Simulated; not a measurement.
Someone meant to run the program with CAM-B3LYP/6-31G* on Li2, charge +1, doublet, geometry from GFN2-xTB (such geometries of metal compounds can be far from the true shape) (a state made from the parent by changing its charge; the spin is typed, not shown lowest).

The program was given this input:
Input:
```yaml
crystal:
  periodic: [false, false, false]
  atoms:
    - {symbol: Li, position_ang: [-0.00000000, -0.00000000, -1.37032182]}
    - {symbol: Li, position_ang: [0.00000000, 0.00000000, 1.37032182]}
basis:
  gaussian:
    orbitals: 6-31G*
hamiltonian:
  xc: cam_b3lyp
total_charge: 1
magnetization: {spin_polarized: true, initial_magnetization: 2}
```

It wrote (shortened):

```
Error: a molecule whose nuclei and cores have a total charge of 6 cannot have a net charge of 1 together with 2 unpaired electrons
```

Diagnose this run.

initial_magnetization was given the multiplicity, not the unpaired electrons. The program stops before any SCF cycle: `Error: a molecule whose nuclei and cores have a total charge of 6 cannot have a net charge of 1 together with 2 unpaired electrons`. Mend: 1.
```diff
 total_charge: 1
-magnetization: {spin_polarized: true, initial_magnetization: 2}
+magnetization: {spin_polarized: true, initial_magnetization: 1}
```
The mended run converges to -14.77780 Eh.
